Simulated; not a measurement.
Ra II, configuration [Hg] 6p5.75 7s1 6d0.25 (fractional occupations, a model configuration). Calculated with a radial shooting solver on a logarithmic mesh with Libxc functionals: Dirac Kohn-Sham, BLYP, spin-unpolarised, spherical densities, finite nucleus; open shells fill j = l - 1/2 first; Fermi nuclear charge, rms radius 5.7211 fm. Some entries of the table are withheld. Estimate them.

| orbital | occ. | eigenvalue (eV) | <1/r> (bohr^-1) |
|---|---|---|---|
| 1s1/2 | 2 | -103915.2 | (1) |
| 2s1/2 | 2 | -19084.56 | 28.42 |
| 2p1/2 | 2 | -18390.56 | (2) |
| 2p3/2 | 4 | -15314.81 | (3) |
| 3s1/2 | 2 | -4737.527 | 10.38 |
| 3p1/2 | 2 | -4419.218 | 10.30 |
| 3p3/2 | 4 | -3719.142 | 8.523 |
| 3d3/2 | 4 | -3201.276 | 8.426 |
| 3d5/2 | 6 | -3056.068 | 8.052 |
| 4s1/2 | 2 | -1166.279 | 4.439 |
| 4p1/2 | 2 | -1024.316 | (4) |
| 4p3/2 | 4 | -846.0706 | (5) |
| 4d3/2 | 4 | -616.1139 | 3.533 |
| 4d5/2 | 6 | -583.0014 | 3.402 |
| 4f5/2 | 6 | -281.9633 | 3.112 |
| 4f7/2 | 8 | -273.7314 | 3.062 |
| 5s1/2 | 2 | -247.2296 | 1.927 |
| 5p1/2 | 2 | -194.3294 | (6) |
| 5p3/2 | 4 | -155.1722 | (7) |
| 5d3/2 | 4 | -78.2307 | 1.352 |
| 5d5/2 | 6 | -72.6743 | 1.304 |
| 6s1/2 | 2 | -40.7481 | 0.7872 |
| 6p1/2 | 2 | -26.6723 | 0.6843 |
| 6p3/2 | 3.75 | -20.9277 | 0.5950 |
| 7s1/2 | 1 | -7.8585 | 0.2948 |
| 6d3/2 | 0.25 | -6.4768 | 0.3661 |
| 6d5/2 | 0 | -6.1362 | 0.3504 |
| 7p1/2 | 0 | (8) | 0.2391 |
| 7p3/2 | 0 | (9) | 0.2154 |

Answer. 
(1) 1s1/2 <1/r> (bohr^-1): 113.4
(2) 2p1/2 <1/r> (bohr^-1): 28.39
(3) 2p3/2 <1/r> (bohr^-1): 21.65
(4) 4p1/2 <1/r> (bohr^-1): 4.331
(5) 4p3/2 <1/r> (bohr^-1): 3.719
(6) 5p1/2 <1/r> (bohr^-1): 1.814
(7) 5p3/2 <1/r> (bohr^-1): 1.590
(8) 7p1/2 eigenvalue (eV): -5.2321
(9) 7p3/2 eigenvalue (eV): -4.5541

The run behind this needed 0.21 s on one thread (processor not recorded).
